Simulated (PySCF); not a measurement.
Po⁺: interval between two levels

Po⁺ [Xe] 4f14 5d10 6s2 6p3 [4S3/2, M_J = 3/2] → Po⁺ [Xe] 4f14 5d10 6s1 6p4 [4P5/2, M_J = 5/2], as a difference of total energies. Computed with PySCF 2.14 in x2c-TZVPall-2c, with the two-component X2C-1e Hamiltonian. Correlated levels: [Kr] 4d10 4f14 frozen; the 24 highest virtual spinors dropped. "Screened" scales the spin-orbit matrix elements by Boettger's factors to mimic the two-electron term; Breit and QED terms are absent.

```tsv
method	interval between two levels (cm⁻¹)
GHF (screened spin-orbit)	91355
GMP2 (screened spin-orbit)	93957
```

The labels give the starting determinants; with spin-orbit coupling the two ends relaxed to ⟨J²⟩ = 3.78, ⟨L²⟩ = 1.12, ⟨S²⟩ = 2.92 and ⟨J²⟩ = 8.78, ⟨L²⟩ = 2.53, ⟨S²⟩ = 3.77.
